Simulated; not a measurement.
Reactions of Cl2Sn (`[Cl][Sn][Cl]`).

Isolated molecules relaxed with PBE0-D4/def2-TZVP; ΔE leaves out vibrations. CCSD(T)/CBS is the MP2 limit (def2-TZVPP, def2-QZVPP) plus CCSD(T) − MP2 in def2-TZVPP, frozen cores. This one scheme is used for every species. Functionals use def2-TZVPP. Elements past krypton have def2 core potentials. For Br, Cd, Ga, Sn outer-core shells are correlated without core-valence functions, which leaves a few kJ/mol of doubt a bond. Scalar relativity is left out up to krypton. One conformer a species, not always the lowest. Close contacts that the SMILES don't draw, and that count in the energies: F···Al 2.07 Å in `C[CH]([AlH2])[SiH2]F`; Cl···Al 2.56 Å in `C[CH]([AlH2])[SiH2]Cl`.

```json
{"reaction": "`[Cl][Sn][Cl]` + HBr → `[Cl][Sn][Br]` + HCl", "CCSD(T)/CBS(def2) (kJ/mol)": "?"}
{"reaction": "`[Cl][Sn][Cl]` + `C[CH2][Cd][NH2]` → `C[CH2][Sn][Cl]` + `[NH2][Cd][Cl]`", "CCSD(T)/CBS(def2) (kJ/mol)": "11"}
{"reaction": "`[Cl][Sn][Cl]` + `C[CH](C)[GaH2]` → `C[CH](C)[Sn][Cl]` + `[Cl][GaH2]`", "CCSD(T)/CBS(def2) (kJ/mol)": "13"}
{"reaction": "`[Cl][Sn][Cl]` + `CO[Si]C` → `[CH3][Sn][Cl]` + `CO[Si]Cl`", "CCSD(T)/CBS(def2) (kJ/mol)": "?"}
{"reaction": "`[Cl][Sn][Cl]` + NH₃ → `[NH2][Sn][Cl]` + HCl", "CCSD(T)/CBS(def2) (kJ/mol)": "85"}
{"reaction": "`[Cl][Sn][Cl]` + `O[Si]([SiH3])(S)Cl` → `[SH][Sn][Cl]` + `O[Si]([SiH3])(Cl)Cl`", "CCSD(T)/CBS(def2) (kJ/mol)": "-9"}
{"reaction": "`[Cl][Sn][Cl]` + `CC(C)[Si]F` → `C[CH](C)[Sn][Cl]` + `F[Si]Cl`", "CCSD(T)/CBS(def2) (kJ/mol)": "7"}
{"reaction": "`[Cl][Sn][Cl]` + `C[O][Al]([OH])[O][SiH3]` → `[SiH3][O][Sn][Cl]` + `C[O][Al]([OH])[Cl]`", "CCSD(T)/CBS(def2) (kJ/mol)": "?"}
{"reaction": "`[Cl][Sn][Cl]` + `C[CH]([AlH2])[SiH2]F` → `[F][Sn][Cl]` + `C[CH]([AlH2])[SiH2]Cl`", "CCSD(T)/CBS(def2) (kJ/mol)": "59"}
{"reaction": "`[Cl][Sn][Cl]` + `[OH][Al-]1([Cl])[O]C(C(F)(F)F)=CC(C(F)(F)F)=[O+]1` → `FC(F)(F)C1=CC(C(F)(F)F)=[O+][Sn-]([Cl])[O]1` + `[OH][Al]([Cl])[Cl]`", "CCSD(T)/CBS(def2) (kJ/mol)": "65"}
```

Fill in the missing values. (Estimate.)

The program gave: `[Cl][Sn][Cl]` + HBr → `[Cl][Sn][Br]` + HCl: -14.8 kJ/mol; `[Cl][Sn][Cl]` + `CO[Si]C` → `[CH3][Sn][Cl]` + `CO[Si]Cl`: +1.4 kJ/mol; `[Cl][Sn][Cl]` + `C[O][Al]([OH])[O][SiH3]` → `[SiH3][O][Sn][Cl]` + `C[O][Al]([OH])[Cl]`: +34.7 kJ/mol.

Largest T1 diagnostic: 0.016, for `[NH2][Sn][Cl]`.

Wall times of runs on species here (2 to 18 atoms): PBE0-D4/def2-TZVPP single point (29 runs), 0.2 to 5 s each on 2 to 11 threads, plus one NVIDIA H100 GPU for 3 of the runs; MP2/def2-QZVPP single point (23 runs), 3.4 to 32 s each on 2 to 11 threads, plus one NVIDIA H100 GPU for 3 of the runs; PBE0-D4/def2-TZVP relaxation (29 runs), 0.65 s to 1.8 min each on 2 to 11 threads, plus one NVIDIA H100 GPU for 3 of the runs; PBE0-D4/def2-TZVP vibrational analysis (27 runs), 1.5 s to 2.8 min each on 2 to 11 threads, plus one NVIDIA H100 GPU for 2 of the runs. They ran on various AMD EPYC, Arm Neoverse and Intel Xeon processors (where recorded). Some hosts and some GPUs were shared with other jobs. The program was a development build.
